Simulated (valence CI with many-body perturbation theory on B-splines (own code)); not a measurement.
# E1 line list for Th LXXXV

Method: configuration interaction combined with many-body perturbation theory (CI+MBPT): four valence electrons over a frozen Dirac-Fock core [He], radial functions for each j: 11 s, 11 p, 9 d, 7 f, 5 g, 2 h, 1 i, with the one-electron correlation potential Σ1, the two-electron term Σ2, the three-electron term Σ3, Breit, model QED; selected CI, second order for the rest (own B-spline code, finite nucleus).

No measured spectrum was set against this ion. As an estimate, large intervals hold to a few tenths of a per cent, small ones and those within an open d or f shell to about a per cent. Among the levels kept, up to 310 cm⁻¹ of a level comes from second order outside the variational space, and about a tenth of that is noise between levels of different J, which matters for small intervals.

Lines 1 to 50 of 241 in falling wavelength, among levels below 1625.8 Ry, chosen from the strongest by gf and those to the six lowest levels. Wavelengths and rates use the calculated energies. Electric multipoles are in the length gauge, E1 and E2 with the static RPA response of the core. Weak lines are less certain than strong ones. Lines between different terms over intervals too small for the method are left out, as are lines whose strength nearly cancels. The highest levels of a list are the least certain.

Levels are named by their leading jj configuration (3d3/2^4 stands for four electrons in 3d with j = 3/2), which in mixed levels can hold well under half, so a name can repeat and another be missing. Letters in brackets count levels of one name in rising energy.

```csv
λ vac (nm),Upper,Lower,A (s⁻¹),S (a.u.)
3.774,(2s 2p1/2 2p3/2^2) J=2 [a],(2s^2 2p3/2^2) J=2,4.47e+09,5.92e-04
3.584,(2s 2p1/2^2 3d5/2) J=3,(2s 2p1/2^2 3p3/2) J=2,2.50e+11,3.97e-02
3.526,(2s^2 2p1/2 3d5/2) J=2,(2s^2 2p1/2 3p3/2) J=1,1.58e+11,1.71e-02
3.503,(2s^2 2p3/2 3d5/2) J=3,(2s^2 2p3/2 3p3/2) J=2,1.95e+11,2.89e-02
3.443,(2s^2 2p1/2 3d5/2) J=3,(2s^2 2p1/2 3p3/2) J=2,2.59e+11,3.65e-02
3.421,(2s 2p1/2^2 3d5/2) J=2,(2s 2p1/2^2 3p3/2) J=1,2.48e+11,2.45e-02
3.409,(2s^2 2p3/2 3d5/2) J=4,(2s^2 2p3/2 3p3/2) J=3,2.91e+11,5.12e-02
3.311,(2s^2 2p3/2 3d5/2) J=2,(2s^2 2p3/2 3p3/2) J=1,1.88e+11,1.68e-02
3.307,(2s 2p1/2 2p3/2^2) J=3,(2s^2 2p3/2^2) J=2,2.33e+10,2.91e-03
3.046,(2s 2p1/2^2 2p3/2) J=2,(2s^2 2p1/2 2p3/2) J=2,2.55e+10,1.78e-03
2.924,(2s 2p1/2^2 2p3/2) J=2,(2s^2 2p1/2 2p3/2) J=1,3.06e+10,1.89e-03
2.491,(2s 2p1/2 2p3/2^2) J=1 [a],(2s^2 2p3/2^2) J=2,5.04e+10,1.15e-03
2.464,(2s 2p1/2 2p3/2^2) J=2 [b],(2s^2 2p3/2^2) J=2,3.84e+10,1.42e-03
2.371,(2s 2p1/2^2 2p3/2) J=1,(2s^2 2p1/2 2p3/2) J=2,9.23e+10,1.82e-03
2.297,(2s 2p1/2^2 2p3/2) J=1,(2s^2 2p1/2 2p3/2) J=1,2.00e+10,3.59e-04
1.104,(2s 2p1/2 2p3/2 3d3/2) J=3 [b],(2s 2p1/2 2p3/2 3p1/2) J=2 [b],3.23e+12,1.50e-02
1.098,(2s^2 2p1/2 3d3/2) J=1,(2s^2 2p1/2 3p1/2) J=0,4.22e+12,8.27e-03
1.095,(2s 2p1/2 2p3/2 3d3/2) J=2 [b],(2s 2p1/2 2p3/2 3p1/2) J=2 [b],4.42e+12,1.43e-02
1.083,(2s 2p1/2 2p3/2 3d3/2) J=1 [b],(2s 2p1/2 2p3/2 3p1/2) J=2 [b],5.74e+12,1.08e-02
1.073,(2s^2 2p3/2 3d3/2) J=2,(2s^2 2p3/2 3p1/2) J=2,3.33e+12,1.02e-02
1.073,(2s^2 2p3/2 3d3/2) J=2,(2s^2 2p3/2 3p1/2) J=1,3.41e+12,1.04e-02
1.069,(2s 2p1/2 2p3/2 3d3/2) J=2 [a],(2s 2p1/2 2p3/2 3p1/2) J=2 [a],3.34e+12,1.01e-02
1.069,(2s 2p1/2^2 3d3/2) J=1,(2s 2p1/2^2 3p1/2) J=0,4.69e+12,8.49e-03
1.064,(2s^2 2p3/2 3d3/2) J=3,(2s^2 2p3/2 3p1/2) J=2,6.95e+12,2.89e-02
1.063,(2s 2p1/2^2 3p3/2) J=1,(2s 2p1/2^2 3s) J=0,6.83e+12,1.21e-02
1.062,(2s 2p1/2^2 3d3/2) J=2,(2s 2p1/2^2 3p1/2) J=1,6.99e+12,2.07e-02
1.062,(2s 2p1/2 2p3/2 3p3/2) J=1 [a],(2s 2p1/2 2p3/2 3s) J=1 [a],8.04e+12,1.43e-02
1.059,(2s 2p1/2 2p3/2 3d3/2) J=3 [a],(2s 2p1/2 2p3/2 3p1/2) J=2 [a],6.32e+12,2.60e-02
1.059,(2s 2p1/2 2p3/2 3d3/2) J=2 [a],(2s 2p1/2 2p3/2 3p1/2) J=1 [a],3.51e+12,1.03e-02
1.059,(2s^2 2p1/2 3d3/2) J=2,(2s^2 2p1/2 3p1/2) J=1,7.05e+12,2.07e-02
1.058,(2s^2 2p3/2 3d3/2) J=1,(2s^2 2p3/2 3p1/2) J=1,5.80e+12,1.02e-02
1.056,(2s 2p1/2 2p3/2 3d3/2) J=4,(2s 2p1/2 2p3/2 3p1/2) J=3,7.06e+12,3.70e-02
1.054,(2s 2p1/2 2p3/2 3p3/2) J=2 [b],(2s 2p1/2 2p3/2 3s) J=2 [b],6.40e+12,1.85e-02
1.054,(2s 2p1/2 2p3/2 3d3/2) J=1 [a],(2s 2p1/2 2p3/2 3p1/2) J=1 [a],6.02e+12,1.04e-02
1.052,(2s^2 2p3/2 3p3/2) J=1,(2s^2 2p3/2 3s) J=1,8.73e+12,1.50e-02
1.051,(2s 2p1/2 2p3/2 3p3/2) J=2 [c],(2s 2p1/2 2p3/2 3s) J=1 [c],8.94e+12,2.56e-02
1.050,(2s 2p1/2 2p3/2 3p3/2) J=3 [c],(2s 2p1/2 2p3/2 3s) J=2 [c],8.90e+12,3.56e-02
1.048,(2s 2p1/2 2p3/2 3d3/2) J=3 [b],(2s 2p1/2 2p3/2 3p1/2) J=3,3.50e+12,1.39e-02
1.044,(2s 2p1/2 2p3/2 3p3/2) J=2 [a],(2s 2p1/2 2p3/2 3s) J=1 [a],4.63e+12,1.30e-02
1.044,(2s 2p1/2 2p3/2 3p3/2) J=4,(2s 2p1/2 2p3/2 3s) J=3,9.80e+12,4.95e-02
1.042,(2s^2 2p3/2 3p3/2) J=3,(2s^2 2p3/2 3s) J=2,1.09e+13,4.27e-02
1.042,(2s 2p1/2 2p3/2 3p3/2) J=3 [b],(2s 2p1/2 2p3/2 3s) J=2 [b],4.14e+12,1.62e-02
1.040,(2s 2p1/2 2p3/2 3p3/2) J=3 [a],(2s 2p1/2 2p3/2 3s) J=2 [a],1.08e+13,4.21e-02
1.039,(2s 2p1/2 2p3/2 3d3/2) J=2 [b],(2s 2p1/2 2p3/2 3p1/2) J=3,1.80e+12,4.98e-03
1.037,(2s 2p1/2 2p3/2 3p3/2) J=1 [b],(2s 2p1/2 2p3/2 3s) J=2 [b],8.83e+12,1.46e-02
1.030,(2s 2p1/2 2p3/2 3p3/2) J=2 [d],(2s 2p1/2 2p3/2 3s) J=2 [c],4.32e+12,1.17e-02
1.028,(2s^2 2p1/2 3p3/2) J=2,(2s^2 2p1/2 3s) J=1,1.13e+13,3.04e-02
1.027,(2s^2 2p1/2 3p3/2) J=1,(2s^2 2p1/2 3s) J=1,3.92e+12,6.29e-03
1.027,(2s 2p1/2 2p3/2 3p3/2) J=1 [c],(2s 2p1/2 2p3/2 3s) J=1 [c],4.79e+12,7.68e-03
1.027,(2s 2p1/2 2p3/2 3p3/2) J=0 [a],(2s 2p1/2 2p3/2 3s) J=1 [a],9.85e+12,5.26e-03
```

Cost: the calculation behind this took 2.7 min of wall time on one thread of AMD EPYC 9R45 (Zen 5). The host was shared with other jobs, which can slow a run.
